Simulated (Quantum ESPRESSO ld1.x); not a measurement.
The radon ion Rn+, 85 electrons, occupied as [Xe] 4f14 5d9 6s2 6p5 6d1 (not the ground configuration). All-electron calculation, Dirac Kohn-Sham, Slater X-alpha with alpha = 1, spin-unpolarised, spherical densities, point nucleus; open shells are shared between the two j in proportion to 2j + 1. Program: ld1.x of Quantum ESPRESSO 7.5.

X-ray form factor f0, the Fourier transform of the density (f0(0) = 85):

sin(theta)/lambda (1/angstrom)  f0 (electrons)
0.05                                    83.786
0.1                                     80.663
0.15                                    76.612
0.2                                     72.368
0.25                                    68.304
0.3                                     64.551
0.4                                     57.921
0.5                                     52.161
0.6                                     47.095
0.8                                     38.868
1                                       32.631
1.25                                    26.556
1.5                                     21.900
2                                       16.244

Time and hardware: the calculation behind this took 0.9 s (wall time) on one thread (processor not recorded).
